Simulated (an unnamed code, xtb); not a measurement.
Ranking isomers of C3H4F3N

9 gas-phase structures of C3H4F3N, from a drawn sample of its isomers (lower ones may exist). Each was relaxed with GFN2-xTB; where two conformers were screened, the lower at r2SCAN-D4/def2-SVP is listed:

A. `[H]/N=C(\CF)C(F)F`, a singlet
B. `[H]/N=C(/CF)C(F)F`, a singlet
C. `NCC(F)=C(F)F`, a singlet
D. `[H]/N=C\CC(F)(F)F`, a singlet
E. `C/N=C/C(F)(F)F`, a singlet
F. `C=NCC(F)(F)F`, a singlet
G. `FC(F)(F)[C@@H]1CN1`, a singlet
H. `[H]/N=C/CC(F)(F)F`, a singlet
I. `[H]/N=C(/C)C(F)(F)F`, a singlet

Estimate their order in r2SCAN-D4/def2-SVP energy at these geometries, lowest first.

Calculated order at r2SCAN-D4/def2-SVP: I (0.0), H (1.6), D (3.3), F (10.1), E (10.4), G (15.7), A (18.8), B (20.6), C (31.5) kcal/mol. Less than 1 kcal/mol parts F and E, so the order within that pair means little.

Energies above the lowest of each column, in kcal/mol; the last columns are at PBE0-D3(BJ)/def2-SVP geometries and were run for some of them only (a dash: not run or not comparable):

```json
{"structure": "I", "GFN2-xTB": "0.0", "HF/STO-3G": "0.0", "r2SCAN-D4/def2-SVP": "0.0", "PBE0-D3(BJ)/def2-SVP": "0.0", "CCSD(T)/def2-SVP + ΔMP2/def2-TZVPP": "0.1"}
{"structure": "H", "GFN2-xTB": "2.7", "HF/STO-3G": "2.7", "r2SCAN-D4/def2-SVP": "1.6", "PBE0-D3(BJ)/def2-SVP": "1.2", "CCSD(T)/def2-SVP + ΔMP2/def2-TZVPP": "0.0"}
{"structure": "D", "GFN2-xTB": "2.1", "HF/STO-3G": "2.9", "r2SCAN-D4/def2-SVP": "3.3", "PBE0-D3(BJ)/def2-SVP": "–", "CCSD(T)/def2-SVP + ΔMP2/def2-TZVPP": "–"}
{"structure": "F", "GFN2-xTB": "3.2", "HF/STO-3G": "6.4", "r2SCAN-D4/def2-SVP": "10.1", "PBE0-D3(BJ)/def2-SVP": "10.0", "CCSD(T)/def2-SVP + ΔMP2/def2-TZVPP": "8.8"}
{"structure": "E", "GFN2-xTB": "2.8", "HF/STO-3G": "5.1", "r2SCAN-D4/def2-SVP": "10.4", "PBE0-D3(BJ)/def2-SVP": "10.6", "CCSD(T)/def2-SVP + ΔMP2/def2-TZVPP": "10.5"}
{"structure": "G", "GFN2-xTB": "2.8", "HF/STO-3G": "9.1", "r2SCAN-D4/def2-SVP": "15.7", "PBE0-D3(BJ)/def2-SVP": "14.0", "CCSD(T)/def2-SVP + ΔMP2/def2-TZVPP": "–"}
{"structure": "A", "GFN2-xTB": "8.4", "HF/STO-3G": "16.4", "r2SCAN-D4/def2-SVP": "18.8", "PBE0-D3(BJ)/def2-SVP": "17.8", "CCSD(T)/def2-SVP + ΔMP2/def2-TZVPP": "–"}
{"structure": "B", "GFN2-xTB": "9.8", "HF/STO-3G": "17.5", "r2SCAN-D4/def2-SVP": "20.6", "PBE0-D3(BJ)/def2-SVP": "–", "CCSD(T)/def2-SVP + ΔMP2/def2-TZVPP": "–"}
{"structure": "C", "GFN2-xTB": "17.5", "HF/STO-3G": "18.8", "r2SCAN-D4/def2-SVP": "31.5", "PBE0-D3(BJ)/def2-SVP": "–", "CCSD(T)/def2-SVP + ΔMP2/def2-TZVPP": "–"}
```

CCSD(T)/def2-SVP + ΔMP2/def2-TZVPP has H and I within 1 kcal/mol of each other at the bottom, and every level picks one of them. CCSD(T)/def2-SVP + ΔMP2/def2-TZVPP orders those it was run on as H (0.0), I (0.1), F (8.8), E (10.5) kcal/mol. Less than 1 kcal/mol parts H and I, so the order within that pair means little. Flexible structures stand in one conformer each, not always the lowest. Frequencies (GFN2-xTB) were run for E, F, H, I alone. ΔMP2 is the change of the MP2 energy from the smaller to the larger basis.

Over these structures GFN2-xTB departs from r2SCAN-D4/def2-SVP by 4.6 kcal/mol on average once a common shift is removed. The r2SCAN-D4/def2-SVP energy: about 2.2 s on a shared host (unnamed code).

Hardware used for the timed runs behind this: 2 threads of Intel Xeon Platinum 8259CL (Skylake/Cascade Lake). The machines were shared, and the unnamed code was a development build.
